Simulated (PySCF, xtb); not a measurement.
C2H5O2, SMILES CC(O)=[OH+], charge +1.

GFN2-xTB run with xtb 6.7.1 at its own geometry gives an orbital gap of 5.15 eV.

Geometry optimised at B3LYP-D3(BJ)/def2-SVP. The isomer is the one that the SMILES or the coordinates give; other isomers of the formula were not compared. One conformer was computed; it need not be the lowest.

### Question
What does M06-2X/def2-TZVPD run with PySCF give? (Estimate from the structure and the level; the computed values follow.)

### Answer
gap 12.38 eV (levels -18.70 and -6.32 eV).
